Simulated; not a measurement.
The structure below was handed to an optimiser as a first guess. SiCBr4, start arrangement: two monomers face to face.

```xyz
6

Si     0.0000     0.0000    -1.4350
C      0.0000     0.0000     1.4350
Br     2.3100     0.0000    -1.4350
Br    -2.3100     0.0000    -1.4350
Br     0.0000     1.9600     1.4350
Br     0.0000    -1.9600     1.4350
```
Charge 0, spin multiplicity 1.

The numbers are results of PBE-D3(BJ)/def2-TZVP, restricted, not measurements.

After 19 energy evaluations the energy has fallen by 122.7 kcal/mol and the atoms rearrange to a network that is three-dimensional, 5 bonds (4 Br with 1 neighbour, 1 C with 3 neighbours, 1 Si with 3 neighbours). Against the start: Newly counted as bonds: Si1–C2 (2.87 → 1.84 Å). The end point (Cs): first-order saddle, 112i cm⁻¹. The lowest imaginary mode moves mainly C2, Si1, Br6, Br5.
Displaced along the imaginary mode, the structure relaxes by a further 16.0 kcal/mol and now the atoms rearrange to a network that is three-dimensional, 5 bonds (4 Br with 1 neighbour, 1 C with 2 neighbours, 1 Si with 4 neighbours), SMILES Br[C][Si](Br)(Br)Br. No longer counted as bonds: C2–Br5 (2.05 → 3.06 Å). Newly counted as bonds: Si1–Br5 (2.83 → 2.23 Å). The end point (C1): very flat minimum (lowest mode 15 cm⁻¹; its symmetry is not resolved).

Final geometry:
Bond lengths (Å): Si1–C2 1.889, Si1–Br3 2.230, Si1–Br4 2.218, Si1–Br5 2.233, C2–Br6 1.853; angles (°): C2–Si1–Br3 123.8, C2–Si1–Br4 105.4, C2–Si1–Br5 95.4, Br3–Si1–Br4 109.5, Br3–Si1–Br5 110.1, Br4–Si1–Br5 112.0, Si1–C2–Br6 112.9.

Another start of this set ends 7.05 kcal/mol lower at this level (BrC(Br)=[Si](Br)Br; Cs). At the end point: The multiplicity was held at 1; other spin states were not compared, and one may lie lower. Bonds are judged by distance (1.2 times the sum of covalent radii, 1.32 for bridging hydrogen, 1.5 where pieces are held stiffly; atoms across a flat four-ring of two O, N, S or halogen bridges, and doubly bridged s-block atoms, are not joined).
